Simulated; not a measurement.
The numbers below are computed, except where a source is named.
Question: Level of theory: scalar-relativistic Kohn-Sham, exchange-only LDA, spin-polarised, spherical densities, finite nucleus; open shells are filled with parallel spins first (spin-orbit coupling, left out, can overturn this in heavy ions); Fermi nuclear charge, rms radius of each element as measured or else 0.836 A^(1/3) + 0.57 fm (a radial shooting solver on a logarithmic mesh with Libxc functionals). Response by self-consistent Sternheimer equations with the Hartree and adiabatic exchange-only LDA kernel, the relativistic mass of each level held fixed and spin-orbit coupling left out. For heavy and open-shell atoms this level of theory can miss by tens of per cent. Estimate the static dipole polarisabilities of Cf3+ ([Rn] 5f9) and I2+ ([Kr] 4d10 5s2 5p3) and the C6 coefficients of the three pairs.

Answer: alpha = 7.820 and 13.96 bohr^3; C6 = 55.76 (Cf3+-Cf3+), 70.82 (Cf3+-I2+), 98.30 (I2+-I2+) hartree bohr^6.

Of two timed runs behind this, the shorter took 2.5 s of wall time and the longer 4.9 s, on one thread (processor not recorded).
